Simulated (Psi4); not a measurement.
Here is a job for Psi4.
```
memory 2 GB

molecule {
-1 2
  Cl   -0.80000000    1.48110000   -0.43510000
  C     0.00290000    0.00110000    0.11580000
  Cl   -0.90250000   -1.42970000   -0.40560000
  Cl    1.66890000   -0.06370000   -0.48340000
  H     0.03060000    0.01120000    1.20840000
}

set basis sto-3g
set reference uhf
set freeze_core true
set mp2_type conv
set scf_type pk
set puream true
set d_convergence 1e-8

energy('mp2')
print_variables()
```

Question: What does this run give for the MP2 correlation energy, nuclear repulsion energy?

Answer: 
- MP2 correlation energy = -0.0579 Eh
- nuclear repulsion energy = 263.2719 Eh

A gas-phase anion may not be bound at this level; its correlation energy then depends strongly on the basis. The nuclear repulsion energy follows from the geometry alone.

The correlation energy belongs to the state on which the SCF converged, which isn't shown to be the lowest.
